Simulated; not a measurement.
Nb(NMe)(NMe2)3 (C₇H₂₁N₄Nb). Charge 0, multiplicity 1. Geometry PBE-D4/def2-SVP, basis def2-TZVP.

```csv
run,HOMO (eV),LUMO (eV)
A,-6.71,0.79
B,-5.56,-0.03
C,-4.39,-0.82
D,-5.72,0.06
E,-4.60,-0.68
```

In the def2 sets Nb takes a core potential; there is no spin–orbit coupling. Single mean-field runs in def2-TZVP are fitted with def2-universal-jkfit.

**Question.** The runs used BHLYP, PBE, PBE0, r2SCAN, r2SCAN0. Estimate which is which.

**Answer.** A BHLYP (50 % exact exchange); B PBE0 (25 % exact exchange); C PBE (0 % exact exchange); D r2SCAN0 (25 % exact exchange); E r2SCAN (0 % exact exchange). Exact exchange lowers occupied and raises empty levels; among semilocal functionals meta-GGAs tend to open the gap a little, and such runs are hard to tell apart. The gap grows from 3.57 eV (PBE) to 7.50 eV (BHLYP).

Cost: 5 timed runs behind this (inputs of 33 atoms) took 2.6 to 3.7 s of wall time each (median 3.4 s), on one NVIDIA H100 GPU, with 2 threads of AMD EPYC 7R13. The hosts and some GPUs were shared with other jobs. The program was a development build.
